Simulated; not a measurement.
Reactions of CH₅AlFN (`C[NH][AlH][F]`).

Calculated with an electronic-structure code (gas phase, PBE0-D4/def2-TZVP geometries, no zero-point term in ΔE). CCSD(T)/CBS is the MP2 limit (def2-TZVPP, def2-QZVPP) plus CCSD(T) − MP2 in def2-TZVPP, frozen cores. This one scheme is used for every species. DFT in def2-TZVPP. B3LYP here is the variant with VWN-RPA as its local correlation; programs differ in this. For Br outer-core shells are correlated without core-valence functions, which leaves a few kJ/mol of doubt a bond. Scalar relativity is left out up to krypton. One conformer a species, not always the lowest.

```
                                                            reaction  MP2/CBS(def2) (kJ/mol)  B3LYP-D4 (kJ/mol)  CCSD(T)/CBS(def2) (kJ/mol)
                     `C[NH][AlH][F]` + HBr → `[F][AlH][Br]` + CH₃NH₂                     -71                -63                         -69
      `C[NH][AlH][F]` + `CN[SiH3]` → `C[N]([SiH3])[AlH][F]` + CH₃NH₂                      -6                 -3                          -6
`C[NH][AlH][F]` + `C=C(O)[SiH3]` → `C=C([SiH3])[O][AlH][F]` + CH₃NH₂                     -42                -44                         -41
                      `C[NH][AlH][F]` + HCl → `C[NH][AlH][Cl]` + H–F                      13                 21                          16
                          `C[NH][AlH][F]` + H₂ → `C[NH][AlH2]` + H–F                     175                170                         168
```

Largest T1 diagnostic: 0.013, for `C=C([SiH3])[O][AlH][F]`.

Wall-clock times of runs on species here (2 to 10 atoms): CCSD(T)/def2-QZVPP single point (4 runs), 0.15 to 6.5 s each; PBE0-D4/def2-TZVP vibrational analysis (11 runs), 0.15 s to 4.2 min each. They ran on 2 threads of AMD EPYC 7R13 or Arm Neoverse V2 (where recorded). Some hosts were shared, and the program was a development build.
